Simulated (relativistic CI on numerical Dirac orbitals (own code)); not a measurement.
# Calculated levels, Cm55+

Method of calculation: Dirac-Coulomb-Breit CI, orbitals from a KLI potential per configuration, a model potential for QED, unscaled Slater integrals (own radial code, finite nucleus).

Configurations in the expansion (outside the closed core [Ar] 3d10): 4s2 4p6 4d5, 4s2 4p6 4d4 4f, 4s2 4p5 4d6, 4s2 4p5 4d5 4f, 4s 4p6 4d6, 4s 4p6 4d5 4f, 4s2 4p6 4d4 5s, 4s2 4p6 4d3 4f 5s, 4s2 4p6 4d4 5p, 4s2 4p6 4d4 5d, 4s2 4p5 4d5 5s, 4p6 4d6 4f, 4s2 4p6 4d4 5f, 4s2 4p6 4d3 5s 5p, 4s 4p6 4d4 4f 5s, 4s2 4p6 4d4 5g, 4s2 4p6 4d4 6s, 4p6 4d7, 4p5 4d8, 4p5 4d7 4f, 4s2 4p6 4d3 5s2, 4s2 4p6 4d2 4f 5s2, 4s2 4p5 4d3 4f 5s2, 4s 4p6 4d3 4f 5s2. Double excitations out of closed p, d and f shells are left out; levels of such configurations are missing from the list, as are those of other unlisted configurations, and high levels can miss mixing partners. These lack a partner that the ground configuration has and come out too high: 4s2 4p5 4d5 5s.

The lowest level is 4s2 4p6 4d5 2D_5/2, with 27 % of that term; Hund's rules for 4s2 4p6 4d5 give 6S with J = 5/2, of which the calculation keeps J, while another term leads.

| No. | Configuration | Term | J | E (10³ cm⁻¹) | % | Next component (%) | Lifetime (s) | jj configuration (%) |
| --- | --- | --- | --- | --- | --- | --- | --- | --- |
| 1 | 4s2 4p6 4d5 | 2D | 5/2 | 0.0 | 27 | 22 4P |  | 4d5/2 (98) |
| 2 | 4s2 4p6 4d5 | 6S | 5/2 | 508.0 | 30 | 23 4P | 2.55e-07 | 4d3/2^3 4d5/2^2 (98) |
| 3 | 4s2 4p6 4d5 | 4G | 7/2 | 562.3 | 30 | 25 2F | 5.70e-07 | 4d3/2^3 4d5/2^2 (99) |
| 4 | 4s2 4p6 4d5 | 2H | 11/2 | 569.9 | 46 | 28 4G |  | 4d3/2^3 4d5/2^2 (99) |
| 5 | 4s2 4p6 4d5 | 4D | 3/2 | 573.0 | 38 | 26 4P | 2.73e-07 | 4d3/2^3 4d5/2^2 (99) |
| 6 | 4s2 4p6 4d5 | 2G | 9/2 | 596.3 | 36 | 22 4F | 4.27e-04 | 4d3/2^3 4d5/2^2 (99) |
| 7 | 4s2 4p6 4d5 | 2D | 5/2 | 617.8 | 39 | 22 2F | 1.88e-05 | 4d3/2^3 4d5/2^2 (98) |
| 8 | 4s2 4p6 4d5 | 2F | 7/2 | 635.0 | 40 | 37 2G | 1.26e-05 | 4d3/2^3 4d5/2^2 (99) |
| 9 | 4s2 4p6 4d5 | 2S | 1/2 | 640.1 | 36 | 33 4P | 8.15e-05 | 4d3/2^3 4d5/2^2 (97) |
| 10 | 4s2 4p6 4d5 | 2D | 3/2 | 732.9 | 66 | 17 4F | 3.49e-06 | 4d3/2^3 4d5/2^2 (97) |
| 11 | 4s2 4p6 4d5 | 6S | 5/2 | 1065.5 | 39 | 25 2D | 1.35e-07 | 4d3/2^2 4d5/2^3 (97) |
| 12 | 4s2 4p6 4d5 | 4D | 7/2 | 1108.6 | 52 | 42 4G | 2.31e-07 | 4d3/2^2 4d5/2^3 (99) |
| 13 | 4s2 4p6 4d5 | 4G | 11/2 | 1111.3 | 51 | 48 2I | 3.45e-07 | 4d3/2^2 4d5/2^3 (99) |
| 14 | 4s2 4p6 4d5 | 4G | 9/2 | 1120.9 | 65 | 34 2G | 3.45e-07 | 4d3/2^2 4d5/2^3 (99) |
| 15 | 4s2 4p6 4d5 | 2I | 13/2 | 1137.8 | 99 | 1 4s2 4p5 4d5 4f 2I | 1.77e-06 | 4d3/2^2 4d5/2^3 (99) |
| 16 | 4s2 4p6 4d5 | 4D | 1/2 | 1144.6 | 79 | 19 2S | 1.84e-07 | 4d3/2^2 4d5/2^3 (99) |
| 17 | 4s2 4p6 4d5 | 2F | 5/2 | 1157.3 | 42 | 33 4D | 2.50e-07 | 4d3/2^2 4d5/2^3 (99) |
| 18 | 4s2 4p6 4d5 | 4P | 3/2 | 1158.3 | 54 | 35 4F | 1.42e-07 | 4d3/2^2 4d5/2^3 (99) |
| 19 | 4s2 4p6 4d5 | 2H | 9/2 | 1187.6 | 52 | 47 4F | 2.25e-07 | 4d3/2^2 4d5/2^3 (99) |
| 20 | 4s2 4p6 4d5 | 2G | 7/2 | 1195.3 | 61 | 35 2F | 7.10e-07 | 4d3/2^2 4d5/2^3 (99) |
| 21 | 4s2 4p6 4d5 | 2D | 3/2 | 1204.8 | 81 | 17 4D | 5.40e-07 | 4d3/2^2 4d5/2^3 (97) |
| 22 | 4s2 4p6 4d5 | 4F | 5/2 | 1208.0 | 66 | 26 2D | 2.06e-07 | 4d3/2^2 4d5/2^3 (99) |
| 23 | 4s2 4p6 4d5 | 4P | 1/2 | 1240.7 | 50 | 44 2P | 2.96e-07 | 4d3/2^2 4d5/2^3 (95) |
| 24 | 4s2 4p6 4d5 | 2G | 7/2 | 1242.3 | 49 | 31 2F | 4.23e-07 | 4d3/2^2 4d5/2^3 (98) |
| 25 | 4s2 4p6 4d5 | 2G | 9/2 | 1281.2 | 81 | 10 2H | 7.90e-07 | 4d3/2^2 4d5/2^3 (99) |
| 26 | 4s2 4p6 4d5 | 2P | 3/2 | 1351.3 | 74 | 23 2D | 7.64e-07 | 4d3/2^2 4d5/2^3 (99) |
| 27 | 4s2 4p6 4d5 | 2D | 5/2 | 1377.5 | 82 | 9 2F | 4.72e-07 | 4d3/2^2 4d5/2^3 (98) |
| 28 | 4s2 4p6 4d5 | 4P | 5/2 | 1681.8 | 33 | 25 2F | 9.25e-08 | 4d3/2 4d5/2^4 (98) |
| 29 | 4s2 4p6 4d5 | 2F | 7/2 | 1727.8 | 28 | 26 4F | 1.33e-07 | 4d3/2 4d5/2^4 (99) |
| 30 | 4s2 4p6 4d5 | 2H | 11/2 | 1736.2 | 53 | 26 2I | 1.74e-07 | 4d3/2 4d5/2^4 (99) |
| 31 | 4s2 4p6 4d5 | 4D | 3/2 | 1742.9 | 32 | 27 2D | 1.08e-07 | 4d3/2 4d5/2^4 (99) |
| 32 | 4s2 4p6 4d5 | 2G | 9/2 | 1767.2 | 48 | 20 4F | 1.88e-07 | 4d3/2 4d5/2^4 (99) |
| 33 | 4s2 4p6 4d5 | 2D | 5/2 | 1791.0 | 55 | 23 2F | 1.73e-07 | 4d3/2 4d5/2^4 (98) |
| 34 | 4s2 4p6 4d5 | 2G | 7/2 | 1806.0 | 47 | 37 2F | 1.86e-07 | 4d3/2 4d5/2^4 (99) |
| 35 | 4s2 4p6 4d5 | 2P | 1/2 | 1834.5 | 39 | 39 2S | 1.84e-07 | 4d3/2 4d5/2^4 (97) |
| 36 | 4s2 4p6 4d5 | 2D | 3/2 | 1922.4 | 73 | 15 2P | 1.51e-07 | 4d3/2 4d5/2^4 (98) |
| 37 | 4s2 4p6 4d5 | 2D | 5/2 | 2340.3 | 35 | 23 2F | 8.22e-08 | 4d5/2^5 (98) |
| 38 | 4s2 4p6 4d4 4f | 4G° | 5/2 | 2369.1 | 29 | 23 2F° | 3.36e-10 | 4d3/2^4 4f5/2 (97) |
| 39 | 4s2 4p5 4d6 | 4D° | 7/2 | 2551.2 | 15 | 11 2F° | 8.16e-11 | 4d3/2^4 4f7/2 (53) |
| 40 | 4s2 4p5 4d6 | 4G° | 11/2 | 2569.3 | 43 | 29 6F° | 5.50e-11 | 4p3/2^3 4d5/2^2 (97) |
| 41 | 4s2 4p5 4d6 | 2D° | 5/2 | 2606.2 | 31 | 24 4P° | 5.12e-11 | 4p3/2^3 4d5/2^2 (96) |
| 42 | 4s2 4p5 4d6 | 4F° | 9/2 | 2626.6 | 39 | 24 2G° | 5.10e-11 | 4p3/2^3 4d5/2^2 (97) |
| 43 | 4s2 4p5 4d6 | 4D° | 7/2 | 2671.6 | 25 | 14 2F° | 5.37e-12 | 4p3/2^3 4d5/2^2 (57) |
| 44 | 4s2 4p5 4d6 | 2P° | 1/2 | 2673.6 | 41 | 20 4D° | 5.44e-11 | 4p3/2^3 4d5/2^2 (96) |
| 45 | 4s2 4p5 4d6 | 4D° | 7/2 | 2733.6 | 25 | 22 2F° | 3.60e-12 | 4p3/2^3 4d5/2^2 (78) |
| 46 | 4s2 4p5 4d6 | 2D° | 5/2 | 2735.5 | 17 | 13 2F° | 2.21e-12 | 4p3/2^3 4d5/2^2 (62) |
| 47 | 4s2 4p5 4d6 | 2P° | 3/2 | 2750.6 | 18 | 14 2D° | 2.72e-12 | 4p3/2^3 4d5/2^2 (71) |
| 48 | 4s2 4p5 4d6 | 2P° | 3/2 | 2776.3 | 36 | 18 4P° | 3.94e-11 | 4p3/2^3 4d5/2^2 (94) |
| 49 | 4s2 4p6 4d4 4f | 6H° | 5/2 | 2887.6 | 24 | 18 4G° | 3.50e-11 | 4d3/2^3 4d5/2 4f5/2 (95) |
| 50 | 4s2 4p6 4d4 4f | 6H° | 7/2 | 2901.4 | 26 | 23 4G° | 1.54e-10 | 4d3/2^3 4d5/2 4f5/2 (96) |
| 51 | 4s2 4p6 4d4 4f | 4F° | 3/2 | 2905.5 | 38 | 23 6G° | 2.69e-10 | 4d3/2^3 4d5/2 4f5/2 (98) |
| 52 | 4s2 4p6 4d4 4f | 2I° | 11/2 | 2913.2 | 28 | 25 4K° | 2.68e-10 | 4d3/2^3 4d5/2 4f5/2 (98) |
| 53 | 4s2 4p6 4d4 4f | 4I° | 9/2 | 2929.6 | 25 | 22 2H° | 2.27e-10 | 4d3/2^3 4d5/2 4f5/2 (97) |
| 54 | 4s2 4p6 4d4 4f | 2G° | 7/2 | 2953.3 | 22 | 16 4H° | 1.03e-10 | 4d3/2^3 4d5/2 4f5/2 (97) |
| 55 | 4s2 4p6 4d4 4f | 2F° | 5/2 | 2956.8 | 28 | 18 4F° | 3.58e-10 | 4d3/2^3 4d5/2 4f5/2 (97) |
| 56 | 4s2 4p6 4d4 4f | 2H° | 9/2 | 2960.3 | 26 | 24 2G° | 3.83e-10 | 4d3/2^3 4d5/2 4f5/2 (95) |
| 57 | 4s2 4p6 4d4 4f | 2K° | 13/2 | 2960.6 | 27 | 19 4L° | 9.79e-09 | 4d3/2^3 4d5/2 4f5/2 (96) |
| 58 | 4s2 4p6 4d4 4f | 2D° | 3/2 | 2976.8 | 22 | 17 4D° | 7.84e-11 | 4d3/2^3 4d5/2 4f5/2 (95) |
| 59 | 4s2 4p6 4d4 4f | 4P° | 1/2 | 2989.3 | 28 | 27 2P° | 7.39e-10 | 4d3/2^3 4d5/2 4f5/2 (94) |
| 60 | 4s2 4p6 4d4 4f | 4H° | 7/2 | 3006.6 | 25 | 23 2G° | 8.14e-11 | 4d3/2^3 4d5/2 4f5/2 (94) |
| 61 | 4s2 4p6 4d4 4f | 2H° | 9/2 | 3026.3 | 20 | 16 4G° | 2.42e-10 | 4d3/2^3 4d5/2 4f5/2 (89) |
| 62 | 4s2 4p6 4d4 4f | 4G° | 5/2 | 3040.9 | 25 | 20 2F° | 2.56e-10 | 4d3/2^3 4d5/2 4f5/2 (93) |
| 63 | 4s2 4p6 4d4 4f | 2I° | 11/2 | 3051.0 | 21 | 19 2H° | 5.52e-10 | 4d3/2^3 4d5/2 4f5/2 (91) |
| 64 | 4s2 4p6 4d4 4f | 4F° | 3/2 | 3056.9 | 32 | 24 2D° | 7.00e-10 | 4d3/2^3 4d5/2 4f5/2 (94) |
| 65 | 4s2 4p6 4d4 4f | 4D° | 1/2 | 3057.6 | 43 | 25 2P° | 4.38e-10 | 4d3/2^3 4d5/2 4f5/2 (91) |
| 66 | 4s2 4p6 4d4 4f | 4G° | 9/2 | 3067.1 | 19 | 18 4F° | 1.82e-10 | 4d3/2^3 4d5/2 4f7/2 (81) |
| 67 | 4s2 4p6 4d4 4f | 2D° | 5/2 | 3078.2 | 13 | 11 2F° | 1.09e-10 | 4d3/2^3 4d5/2 4f7/2 (71) |
| 68 | 4s2 4p6 4d4 4f | 2G° | 7/2 | 3089.3 | 11 | 10 4H° | 4.06e-11 | 4d3/2^3 4d5/2 4f7/2 (51) |
| 69 | 4s2 4p5 4d6 | 6F° | 11/2 | 3106.4 | 41 | 19 2H° | 5.76e-11 | 4p3/2^3 4d3/2^3 4d5/2^3 (89) |
| 70 | 4s2 4p6 4d4 4f | 4D° | 7/2 | 3112.7 | 19 | 13 2F° | 3.11e-11 | 4d3/2^3 4d5/2 4f7/2 (64) |

Energies count from the lowest computed level; ° marks odd parity; lifetimes are radiative, by E1, M1, E2, M2, E3 decay to levels of this space only; some are left blank where a channel outside the calculation adds to the decay or the decay crosses a small, uncertain gap. Filled j subshells are mostly left out of the jj labels.

The mean weight of the leading LS term, summed over parents, in these 70 levels is 40 %, and that of the leading jj configuration (from the same eigenvectors) 93 %, so jj coupling describes them better and the LS labels are nominal.

At this charge energies of transitions that change n are usually good to better than 1 %, and those within a shell (Δn = 0) to a few per cent.

LS names give the leading component of a level, which can be under half, so a name can repeat, a term be missing and a line seem to break the LS rules.

Run time: the run behind this took 15 s of wall time on one thread of Intel Xeon Platinum 8488C (Sapphire Rapids). The host was shared with other jobs.
